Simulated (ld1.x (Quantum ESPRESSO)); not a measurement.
Gd (Z = 64): TM pseudisation with PBEsol, fully relativistic reference atom.

The input file (ld1.x (Quantum ESPRESSO) 7.5):

```
&input
   title='Gd', zed=64., rel=2, dft='PBESOL', iswitch=3,
   config='[Xe] 4f7 5d2 6s1 6p0', rel_dist='average',
   nld=7, rlderiv=3.80, eminld=-3.0, emaxld=5.0, deld=0.02
 /
 &inputp
   pseudotype=2, tm=.true., lloc=0,
   nlcc=.true., new_core_ps=.true., rcore=1.00,
   file_pseudopw='Gd.UPF', file_wfcaegen='ae.wfc', file_wfcncgen='nc.wfc', file_beta='beta', file_chi='chi'
 /
4
6P  2  1   0.00   0.00  3.50  3.50  0.0
5D  3  2   2.00   0.00  3.10  3.10  0.0
4F  4  3   7.00   0.00  1.05  1.05  0.0
6S  1  0   1.00   0.00  2.90  2.90  0.0
 &test
   configts(1)='4f7 5d2 6s1 6p0'
 /
```

Command:

```bash
ld1.x < Gd.in > Gd.out
```

Resulting log (shortened: banner, matrices, multipoles, cross overlaps and the repeated all-electron block are left out):

```
Program LD1 v.7.5
 classical turning point too close to mesh           4           3           3
 classical turning point too close to mesh           4           3          -4
 classical turning point too close to mesh           5           2           2
 classical turning point too close to mesh           5           2          -3
 classical turning point too close to mesh           6           1           1
 classical turning point too close to mesh           6           1          -2
     --------------------------- All-electron run ----------------------------

     Gd
     dirac relativistic calculation

     atomic number is 64.00
     dft =PBESOL   lsd =0 sic =0 latt =0  beta=0.20 tr2=1.0E-14
     Exchange-correlation= PBESOL
                           (   1   4  10   8   0   0   0)
     mesh =1263 r(mesh) = 101.10069 a.u. xmin = -7.00 dx = 0.01250
     1 Ry =  13.60569312 eV, c = 137.03599908

     n l j   nl                  e(Ry)          e(Ha)          e(eV)
     Spin orbit split results
     1 0 0.5 1S 1( 2.00)     -3677.1272     -1838.5636    -50029.8641
     2 0 0.5 2S 1( 2.00)      -606.7690      -303.3845     -8255.5130
     2 1 0.5 2P 1( 2.00)      -576.1733      -288.0866     -7839.2371
     2 1 1.5 2P 1( 4.00)      -525.0593      -262.5297     -7143.7958
     3 0 0.5 3S 1( 2.00)      -134.4191       -67.2096     -1828.8654
     3 1 0.5 3P 1( 2.00)      -121.1626       -60.5813     -1648.5008
     3 1 1.5 3P 1( 4.00)      -110.6794       -55.3397     -1505.8699
     4 0 0.5 4S 1( 2.00)       -26.9752       -13.4876      -367.0167
     4 1 0.5 4P 1( 2.00)       -21.8163       -10.9082      -296.8261
     4 1 1.5 4P 1( 4.00)       -19.4777        -9.7388      -265.0075
     3 2 1.5 3D 1( 4.00)       -87.7819       -43.8910     -1194.3341
     3 2 2.5 3D 1( 6.00)       -85.4974       -42.7487     -1163.2509
     5 0 0.5 5S 1( 2.00)        -3.5454        -1.7727       -48.2379
     5 1 0.5 5P 1( 2.00)        -2.1299        -1.0649       -28.9781
     5 1 1.5 5P 1( 4.00)        -1.8119        -0.9060       -24.6527
     4 2 1.5 4D 1( 4.00)       -10.9783        -5.4891      -149.3673
     4 2 2.5 4D 1( 6.00)       -10.5554        -5.2777      -143.6136
     4 3 2.5 4F 1( 3.00)        -0.5677        -0.2839        -7.7240
     4 3 3.5 4F 1( 4.00)        -0.5122        -0.2561        -6.9690
     5 2 1.5 5D 1( 0.80)        -0.1400        -0.0700        -1.9054
     5 2 2.5 5D 1( 1.20)        -0.1229        -0.0615        -1.6723
     6 0 0.5 6S 1( 1.00)        -0.2716        -0.1358        -3.6960
     6 1 0.5 6P 1( 0.00)        -0.0926        -0.0463        -1.2593
     6 1 1.5 6P 1( 0.00)        -0.0774        -0.0387        -1.0534
     Averaged results
     1 0     1S 1( 2.00)     -3677.1272     -1838.5636    -50029.8641
     2 0     2S 1( 2.00)      -606.7690      -303.3845     -8255.5130
     2 1     2P 1( 6.00)      -542.0973      -271.0487     -7375.6095
     3 0     3S 1( 2.00)      -134.4191       -67.2096     -1828.8654
     3 1     3P 1( 6.00)      -114.1738       -57.0869     -1553.4136
     4 0     4S 1( 2.00)       -26.9752       -13.4876      -367.0167
     4 1     4P 1( 6.00)       -20.2572       -10.1286      -275.6137
     3 2     3D 1(10.00)       -86.4112       -43.2056     -1175.6842
     5 0     5S 1( 2.00)        -3.5454        -1.7727       -48.2379
     5 1     5P 1( 6.00)        -1.9179        -0.9590       -26.0945
     4 2     4D 1(10.00)       -10.7246        -5.3623      -145.9151
     4 3     4F 1( 7.00)        -0.5360        -0.2680        -7.2925
     5 2     5D 1( 2.00)        -0.1298        -0.0649        -1.7655
     6 0     6S 1( 1.00)        -0.2716        -0.1358        -3.6960
     6 1     6P 1( 0.00)        -0.0825        -0.0412        -1.1221

     final scf error:  5.4E-15 reached in  38 iterations

     Etot =  -22552.361347 Ry,  -11276.180674 Ha, -306840.507691 eV

     Ekin =   24594.483637 Ry,   12297.241819 Ha,  334624.996887 eV
     Encl =  -55418.813820 Ry,  -27709.406910 Ha, -754011.374071 eV
     Eh   =    8763.897404 Ry,    4381.948702 Ha,  119238.898640 eV
     Exc  =    -491.928569 Ry,    -245.964285 Ha,   -6693.029148 eV

     normalization and overlap integrals

     s(1S/1S) =  1.000000  <r> =   0.0219  <r2> =    0.0007  r(max) =   0.0140
     s(2S/2S) =  1.000000  <r> =   0.0928  <r2> =    0.0102  r(max) =   0.0794
     s(2P/2P) =  1.000000  <r> =   0.0775  <r2> =    0.0074  r(max) =   0.0603
     s(2P/2P) =  1.000000  <r> =   0.0843  <r2> =    0.0087  r(max) =   0.0658
     s(3S/3S) =  1.000000  <r> =   0.2441  <r2> =    0.0682  r(max) =   0.2239
     s(3P/3P) =  1.000000  <r> =   0.2337  <r2> =    0.0635  r(max) =   0.2130
     s(3P/3P) =  1.000000  <r> =   0.2468  <r2> =    0.0706  r(max) =   0.2239
     s(4S/4S) =  1.000000  <r> =   0.5529  <r2> =    0.3452  r(max) =   0.5174
     s(4P/4P) =  1.000000  <r> =   0.5648  <r2> =    0.3632  r(max) =   0.5174
     s(4P/4P) =  1.000000  <r> =   0.5944  <r2> =    0.4019  r(max) =   0.5440
     s(3D/3D) =  1.000000  <r> =   0.2188  <r2> =    0.0564  r(max) =   0.1788
     s(3D/3D) =  1.000000  <r> =   0.2229  <r2> =    0.0583  r(max) =   0.1811
     s(5S/5S) =  1.000000  <r> =   1.3356  <r2> =    2.0084  r(max) =   1.1956
     s(5P/5P) =  1.000000  <r> =   1.5020  <r2> =    2.5663  r(max) =   1.3049
     s(5P/5P) =  1.000000  <r> =   1.6013  <r2> =    2.9207  r(max) =   1.3890
     s(4D/4D) =  1.000000  <r> =   0.6300  <r2> =    0.4607  r(max) =   0.5508
     s(4D/4D) =  1.000000  <r> =   0.6405  <r2> =    0.4760  r(max) =   0.5647
     s(4F/4F) =  1.000000  <r> =   0.8627  <r2> =    0.9854  r(max) =   0.5647
     s(4F/4F) =  1.000000  <r> =   0.8763  <r2> =    1.0216  r(max) =   0.5718
     s(5D/5D) =  1.000000  <r> =   3.0062  <r2> =   11.4404  r(max) =   1.9959
     s(5D/5D) =  1.000000  <r> =   3.1458  <r2> =   12.5854  r(max) =   2.0465
     s(6S/6S) =  1.000000  <r> =   4.1162  <r2> =   19.3260  r(max) =   3.4595
     s(6P/6P) =  1.000000  <r> =   5.6870  <r2> =   37.6028  r(max) =   4.6118
     s(6P/6P) =  1.000000  <r> =   6.1030  <r2> =   43.3345  r(max) =   4.9092

     ------------------------ End of All-electron run ------------------------

     --------------------- Generating NC pseudopotential ---------------------

      Generating local pot.: lloc=0, matching radius rcloc =   2.9000

      Computing core charge for nlcc:

       r > 1.00 : true rho core
      Core charge pseudized with two Bessel functions
      Integrated core pseudo-charge :  22.07

     Fully relativistic calculation: |psi|^2

     Wfc 6P LC norm =  0.99998669 SC norm =  0.00001315 missing  0.00000015

     Wfc 6P LC norm =  0.99998838 SC norm =  0.00000970 missing  0.00000192

     Wfc 5D LC norm =  0.99994052 SC norm =  0.00005947 missing  0.00000002

     Wfc 5D LC norm =  0.99994533 SC norm =  0.00005272 missing  0.00000196

     Wfc 4F LC norm =  0.99946366 SC norm =  0.00053634 missing  0.00000000

     Wfc 4F LC norm =  0.99947424 SC norm =  0.00052574 missing  0.00000002

      Wfc   6P  rcut= 3.459  Using Troullier-Martins method

      Wfc   6P  rcut= 3.459  Using Troullier-Martins method

      Wfc   5D  rcut= 3.130  Using Troullier-Martins method

      Wfc   5D  rcut= 3.130  Using Troullier-Martins method

      Wfc   4F  rcut= 1.042  Using Troullier-Martins method

      Wfc   4F  rcut= 1.042  Using Troullier-Martins method

     ------------------- End of pseudopotential generation -------------------

 classical turning point too close to mesh           4           3           3
 classical turning point too close to mesh           4           3          -4
 classical turning point too close to mesh           5           2           2
 classical turning point too close to mesh           5           2          -3
 classical turning point too close to mesh           6           1           1
 classical turning point too close to mesh           6           1          -2
     Computing logarithmic derivative in   3.79956
     Computing logarithmic derivative in   3.79956
     Computing the partial wave expansion
       no projector for channel:   0
     R is outside the sphere for l=    1 j= 0.50
     R is outside the sphere for l=    1 j= 1.50
     R is outside the sphere for l=    2 j= 1.50
     R is outside the sphere for l=    2 j= 2.50
     R is outside the sphere for l=    3 j= 2.50
     R is outside the sphere for l=    3 j= 3.50

     ---------------------- Testing the pseudopotential ----------------------

     Gd
     dirac relativistic calculation

     atomic number is 64.00   valence charge is 10.00
     dft =PBESOL   lsd =0 sic =0 latt =0  beta=0.20 tr2=1.0E-14
     mesh =1263 r(mesh) = 101.10069 xmin = -7.00 dx = 0.01250

     n l  j  nl             e AE (Ry)       e PS (Ry)    De AE-PS (Ry)
     4 3 2.5 4F   1( 3.00)       -0.56770       -0.56752       -0.00018
     4 3 3.5 4F   1( 4.00)       -0.51221       -0.51225        0.00004
     3 2 1.5 5D   1( 0.80)       -0.14005       -0.14005       -0.00000
     3 2 2.5 5D   1( 1.20)       -0.12291       -0.12291        0.00000
     1 0 0.5 6S   1( 1.00)       -0.27165       -0.27165        0.00000
     2 1 0.5 6P   1( 0.00)       -0.09256       -0.09256       -0.00000
     2 1 1.5 6P   1( 0.00)       -0.07743       -0.07743       -0.00000

     eps = 1.5E-15  iter = 13

     Etot =  -22552.361347 Ry,  -11276.180674 Ha, -306840.507691 eV
     Etotps =  -118.600964 Ry,     -59.300482 Ha,   -1613.648321 eV

     Ekin =     235.192843 Ry,     117.596422 Ha,    3199.961652 eV
     Encl =    -110.353728 Ry,     -55.176864 Ha,   -1501.438959 eV
     Ehrt =      69.137023 Ry,      34.568512 Ha,     940.657121 eV
     Ecxc =     -68.780347 Ry,     -34.390173 Ha,    -935.804293 eV
     (Ecc =     -46.413213 Ry,     -23.206607 Ha,    -631.483936 eV)
     Epseu=    -243.796756 Ry,    -121.898378 Ha,   -3317.023842 eV

     ---------------------- End of pseudopotential test ----------------------
```

Generation and configuration tests took about 3.2 s on one core of a shared server CPU.
